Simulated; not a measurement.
Reactions of `NC(O)(O)[SiH2]F`.

Calculated with an electronic-structure code (gas phase, PBE0-D4/def2-TZVP geometries, no zero-point term in ΔE). CCSD(T)/CBS is the MP2 limit (def2-TZVPP, def2-QZVPP) plus CCSD(T) − MP2 in def2-TZVPP, frozen cores. This one scheme is used for every species. Functionals use def2-TZVPP. Elements past krypton have def2 core potentials. For Ge, I outer-core shells are correlated without core-valence functions, which leaves a few kJ/mol of doubt a bond. Scalar relativity is left out up to krypton. Each species was taken in one conformer, which may not be the lowest.

```tsv
reaction	HF/CBS(def2) (eV)	PBE0-D4 (eV)	CCSD(T)/CBS(def2) (eV)
`NC(O)(O)[SiH2]F` + HI → `F[SiH2]I` + `NC(O)O`	-1.38	-1.21	-1.22
`NC(O)(O)[SiH2]F` + `[CH3][GeH2][F]` → `[CH3][GeH]([F])[SiH2]F` + `NC(O)O`	-0.36	-0.37	-0.31
`NC(O)(O)[SiH2]F` + `NBO` → `NBO[SiH2]F` + `NC(O)O`	-1.84	-1.41	-1.51
`NC(O)(O)[SiH2]F` + `[BH2][GeH2][OH]` → `[BH2][GeH2][O][SiH2]F` + `NC(O)O`	-2.01	-1.55	-1.65
`NC(O)(O)[SiH2]F` + `O[Si](O)(O)O` → `O[Si](O)(O)O[SiH2]F` + `NC(O)O`	-2.00	-1.55	-1.65
`NC(O)(O)[SiH2]F` + `C[SiH2]N` → `C[SiH2]N[SiH2]F` + `NC(O)O`	-1.38	-1.15	-1.20
```

Largest T1 diagnostic: 0.012, for `NBO[SiH2]F`.

Wall-clock times of runs on species here: PBE0-D4/def2-TZVP vibrational analysis (8 runs), 3.6 s to 4.1 min each. They ran on 2 threads of Arm Neoverse V1 or Arm Neoverse V2 (where recorded). Some shared hosts; development build.
